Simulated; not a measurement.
`CS[SiH2][GeH3]` + `CCO` → `CC[O][GeH3]` + `CS[SiH3]`  (cleavage of the Ge–Si bond)

Isolated molecules relaxed with PBE0-D4/def2-TZVP; ΔE leaves out vibrations. CCSD(T)/CBS adds triple-zeta CCSD(T) − MP2 to the extrapolated MP2 energy (def2 sets, frozen cores). Functionals use def2-TZVPP. HSE06 is defined as in plane-wave codes. For Ge outer-core shells are correlated without core-valence functions, which leaves a few kJ/mol of doubt a bond. Scalar relativity is left out up to krypton. One conformer a species, not always the lowest.

Task: Is it downhill or uphill in electronic energy at CCSD(T)/CBS, and by how much? (An estimate is asked.)

Result: Computed: Downhill: ΔE = -0.8 kcal/mol.

Task: What do these levels give: PBE-D4, BLYP-D4, B97M-V, r2SCANh-D4, BHLYP-D4, ωB97X-V, B2PLYP, BLYP, PBE0, r2SCANh, HSE06, BHLYP? (Estimate.)

Result: the program gave: PBE-D4 2.6, BLYP-D4 -1.0, B97M-V -1.9, r2SCANh-D4 -0.1, BHLYP-D4 -2.0, ωB97X-V -1.9, B2PLYP -2.7, BLYP -1.7, PBE0 1.6, r2SCANh -0.2, HSE06 1.7, BHLYP -3.2 kcal/mol.

Largest T1 diagnostic among the species: 0.012.

The D4 term adds +0.8 kcal/mol with B3LYP and +0.5 kcal/mol with PBE0; it sums over pairs of atoms, weighted by their polarisabilities, and B3LYP, whose exchange is more repulsive, gets the larger term. At CCSD(T), def2-SVP lies −3.1 kcal/mol from the extrapolated value and def2-TZVPP −1.2 kcal/mol. In def2-TZVPP, CCSD(T) changes the Hartree–Fock value by +4.5 kcal/mol (the triples alone add +0.3 kcal/mol) and MP2 changes it by +3.6 kcal/mol.

B3LYP here is the variant with VWN-RPA as its local correlation; programs differ in this.

Wall times of runs on species here (9 to 12 atoms): BLYP-D4/def2-TZVPP single point (4 runs), 1 to 2.2 s each; BHLYP-D4/def2-TZVPP single point (4 runs), 1.2 to 3.6 s each; B97M-V/def2-TZVPP single point (4 runs), 4.4 to 11 s each; PBE0-D4/def2-TZVP vibrational analysis (4 runs), 39 s to 2.9 min each. They ran on 2 to 4 threads of various Arm Neoverse and Intel Xeon processors (where recorded). Some hosts were shared, so the times are rough. The program was a development build.
